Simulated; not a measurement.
Reactions of CH$_{4}$AlNS, SMILES `[NH2][AlH][CH]=S`.

Isolated molecules relaxed with PBE0-D4/def2-TZVP; ΔE leaves out vibrations. CBS: MP2 limit from def2 TZ/QZ plus the TZ coupled-cluster correction, frozen cores. This one scheme is used for every species. For Ge, Se outer-core shells are correlated without core-valence functions, which leaves a few kJ/mol of doubt a bond. Scalar relativity is left out up to krypton. Each species was taken in one conformer, which may not be the lowest. Close contacts that the SMILES don't draw, and that count in the energies: Cl···Al 2.70 Å in `[NH2][AlH][CH2]Cl`.

Q: Order these by ΔE at CCSD(T)/CBS, lowest first. (Best estimate.)
A. `[NH2][AlH][CH]=S` + `O[SiH2]O[SiH2][SiH3]` → `[NH2][AlH][O][SiH2][SiH3]` + `O[SiH2]C=S`
B. `[NH2][AlH][CH]=S` + `C=O` → `[NH2][AlH][CH]=O` + `C=S`
C. `[NH2][AlH][CH]=S` + H₂Se → `[NH2][AlH][SeH]` + `C=S`
D. `[NH2][AlH][CH]=S` + `[NH2][GeH2][CH2]Cl` → `[NH2][AlH][CH2]Cl` + `[NH2][GeH2][CH]=S`
E. `[NH2][AlH][CH]=S` + HCl → `[NH2][AlH][Cl]` + `C=S`
F. `[NH2][AlH][CH]=S` + `O[SiH2]S` → `[NH2][AlH][SiH2]S` + `OC=S`

A: E (-158.2 kJ/mol), C (-113.0 kJ/mol), A (-33.5 kJ/mol), D (+7.0 kJ/mol), B (+27.9 kJ/mol), F (+130.9 kJ/mol).

Largest T1 diagnostic: 0.018, for `OC=S`.

Wall-clock times of runs on species here (2 to 13 atoms): PBE0-D4/def2-TZVP relaxation (17 runs), 0.65 to 74 s each on 2 to 4 threads; PBE0-D4/def2-TZVP vibrational analysis (13 runs), 1.5 s to 2.7 min each on 2 threads. They ran on various AMD EPYC, Arm Neoverse and Intel Xeon processors (where recorded). Some hosts were shared, and the program was a development build.
